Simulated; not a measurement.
Species: Hs2+. Configuration: [Rn] 5f14 6d5 7s1 (the NIST ground configuration). Calculated with a radial shooting solver on a logarithmic mesh with Libxc functionals: scalar-relativistic Kohn-Sham, LB94 model potential, spin-polarised, spherical densities, finite nucleus; open shells are filled with parallel spins first (spin-orbit coupling, left out, can overturn this in heavy ions); Fermi nuclear charge, rms radius 5.97 fm (estimated from 0.836 A^(1/3) + 0.57 fm).

Radial electron density D(r) = 4 pi r^2 rho(r):

| r (bohr) | D(r) (e/bohr) | spin D(r) |
|---|---|---|
| 0.001171 | 64.09 | 0.00292 |
| 0.001587 | 85.31 | 0.00373 |
| 0.002168 | 110.3 | 0.00452 |
| 0.002939 | 135.3 | 0.00502 |
| 0.004015 | 156.5 | 0.00488 |
| 0.005441 | 166.9 | 0.00380 |
| 0.007433 | 162.9 | 0.00186 |
| 0.01007 | 149.0 | 0.000409 |
| 0.01376 | 141.9 | 0.00225 |
| 0.01865 | 162.3 | 0.0107 |
| 0.02548 | 205.3 | 0.0289 |
| 0.03481 | 223.0 | 0.0628 |
| 0.04718 | 192.7 | 0.127 |
| 0.06446 | 180.7 | 0.205 |
| 0.08735 | 217.8 | 0.165 |
| 0.1193 | 195.2 | 0.0171 |
| 0.1617 | 148.4 | 0.201 |
| 0.221 | 170.2 | 0.395 |
| 0.2995 | 123.5 | 0.0357 |
| 0.4091 | 67.43 | 0.485 |
| 0.5544 | 67.05 | 0.799 |
| 0.7575 | 45.42 | 0.170 |
| 1.027 | 24.82 | 1.26 |
| 1.402 | 12.64 | 3.32 |
| 1.916 | 5.336 | 3.39 |
| 2.597 | 1.907 | 1.73 |
| 3.547 | 0.3929 | 0.388 |
| 4.808 | 0.03179 | 0.0318 |
| 6.568 | 0.0005716 | 0.000572 |

D(r) has 5 maxima, at r = 0.00585, 0.0329, 0.0954, 0.226, 0.520 bohr, and minima at 0.0131, 0.0586, 0.163, 0.440 bohr, inside which lie 1.79, 10.58, 30.26, 63.15 electrons.

Run time: the run behind this took 0.33 s of wall time on one thread (processor not recorded).
